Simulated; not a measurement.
Species: Ti II. Configuration: [Ar] 3d2 4s1.

Calculated with a radial shooting solver on a logarithmic mesh with Libxc functionals: scalar-relativistic Kohn-Sham, PBE, spin-polarised, spherical densities, point nucleus; open shells are filled with parallel spins first.

Energy parts (hartree):
total: -853.34546
kinetic: 860.55328
electron-nucleus: -2023.38005
Hartree: 351.30105
exchange-correlation: -41.81974

Orbitals (lengths in bohr, moments of r in powers of bohr; <r^-3> diverges for s and p1/2; r(max) is where P^2 peaks):
[
 {"orbital": "1s up", "occ.": "1", "eigenvalue (hartree)": "-179.1909", "<r^-3>": "-", "r(max)": "0.04555", "<r>": "0.06959", "<r^2>": "0.006513"},
 {"orbital": "1s down", "occ.": "1", "eigenvalue (hartree)": "-179.1901", "<r^-3>": "-", "r(max)": "0.04555", "<r>": "0.06959", "<r^2>": "0.006513"},
 {"orbital": "2s up", "occ.": "1", "eigenvalue (hartree)": "-20.00009", "<r^-3>": "-", "r(max)": "0.2689", "<r>": "0.3250", "<r^2>": "0.1250"},
 {"orbital": "2s down", "occ.": "1", "eigenvalue (hartree)": "-19.97873", "<r^-3>": "-", "r(max)": "0.2688", "<r>": "0.3248", "<r^2>": "0.1247"},
 {"orbital": "2p up", "occ.": "3", "eigenvalue (hartree)": "-16.59237", "<r^-3>": "264.5", "r(max)": "0.2196", "<r>": "0.2900", "<r^2>": "0.1038"},
 {"orbital": "2p down", "occ.": "3", "eigenvalue (hartree)": "-16.57566", "<r^-3>": "264.9", "r(max)": "0.2195", "<r>": "0.2897", "<r^2>": "0.1036"},
 {"orbital": "3s up", "occ.": "1", "eigenvalue (hartree)": "-2.59514", "<r^-3>": "-", "r(max)": "0.8697", "<r>": "1.008", "<r^2>": "1.172"},
 {"orbital": "3s down", "occ.": "1", "eigenvalue (hartree)": "-2.52481", "<r^-3>": "-", "r(max)": "0.8696", "<r>": "1.007", "<r^2>": "1.169"},
 {"orbital": "3p up", "occ.": "3", "eigenvalue (hartree)": "-1.72208", "<r^-3>": "30.29", "r(max)": "0.9025", "<r>": "1.087", "<r^2>": "1.392"},
 {"orbital": "3p down", "occ.": "3", "eigenvalue (hartree)": "-1.65111", "<r^-3>": "30.33", "r(max)": "0.9020", "<r>": "1.085", "<r^2>": "1.387"},
 {"orbital": "3d up", "occ.": "2", "eigenvalue (hartree)": "-0.44493", "<r^-3>": "2.019", "r(max)": "0.9799", "<r>": "1.512", "<r^2>": "2.989"},
 {"orbital": "4s up", "occ.": "1", "eigenvalue (hartree)": "-0.40204", "<r^-3>": "-", "r(max)": "2.714", "<r>": "3.131", "<r^2>": "11.14"},
 {"orbital": "3d down", "occ.": "0", "eigenvalue (hartree)": "-0.37114", "<r^-3>": "2.047", "r(max)": "0.9770", "<r>": "1.501", "<r^2>": "2.938"},
 {"orbital": "4p up", "occ.": "0", "eigenvalue (hartree)": "-0.25879", "<r^-3>": "2.330", "r(max)": "3.268", "<r>": "3.847", "<r^2>": "16.92"}
]

The highest occupied level is 4s up at -10.940 eV. Spin moment in Bohr magnetons: 3. The density falls to 0.001 e/bohr^3 at r = 4.16 bohr. For comparison, the ionisation energy in NIST's Atomic Spectra Database is 13.576 eV (measured). In exact Kohn-Sham theory the highest level is minus the ionisation energy, but local and semilocal functionals leave it too shallow, through self-interaction and a potential that decays too fast; potentials with the right tail come closer.

Cost: the calculation behind this took 0.22 s of wall time on one thread (processor not recorded).
